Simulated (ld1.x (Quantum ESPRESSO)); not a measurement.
Os (Z = 76): TM pseudisation with PBE, scalar-relativistic reference atom.

```json
{"Element": "Os", "Generator": "ld1.x (Quantum ESPRESSO) 7.5", "Type": "norm-conserving Troullier–Martins (Kleinman–Bylander form)", "Functional": "PBE", "Relativity": "scalar-relativistic", "Frozen core": "[Kr] 4d10 4f14", "Valence charge": "16", "Reference configuration": "5s2 5p6 5d6 6s1 6p0 (charge +1)", "Partial waves": "5s (bound): rc 1.45 bohr; 5p (bound): rc 1.40 bohr; 5d (bound): rc 2.45 bohr", "Local potential": "all-electron potential smoothed inside 1.50 bohr (lloc = -1)", "Core correction": "none"}
```

Occupied shells without a wave of their own: 6s. They enter only through the test configuration that unscreens the potential.

All-electron outer shells of the reference configuration (PBE, scalar-relativistic, ld1.x):

```tsv
shell	level (eV)	outermost node (bohr)	outermost maximum (bohr)
5s	-99.60	0.51	0.91
4f	-60.01	–	0.40
5p	-58.92	0.55	1.03
5d	-14.14	0.60	1.36
6s	-13.14	1.20	2.39
6p	-7.10	1.42	3.14
```

Task: Does the generator finish with these settings?

Result: Yes, a potential is produced.

Task: Estimate the cutoffs (Ry, on a coarse ladder) from which the occupation-weighted sum of valence levels, in a spherical-Bessel basis at the reference potential, stays within 10 and 1 mRy of its value at 400 Ry.

Result: 90 Ry and 140 Ry.

Task: What does a ghost test show?

Result: No extra level below or beside the all-electron valence levels (s, p, d, f tested).

Task: Tests: 5s2 5p6 5d6 6s2 6p0; 5s2 5p6 5d6 6s0 6p0; 5s2 5p6 5d5 6s0 6p0; 5s2 5p6 5d4 6s0 6p0; 5s2 5p5 5d6 6s2 6p0; 5s2 5p6 5d6 6s0 6p2; 5s2 5p6 5d6.5 6s1.5 6p0. Which has the largest error in its energy relative to the reference configuration, and how large is it?

Result: 5s2 5p6 5d4 6s0 6p0, with -587 meV (all-electron minus pseudo) on +87.24 eV.

The run behind this took 4.6 s on one thread (processor not recorded).
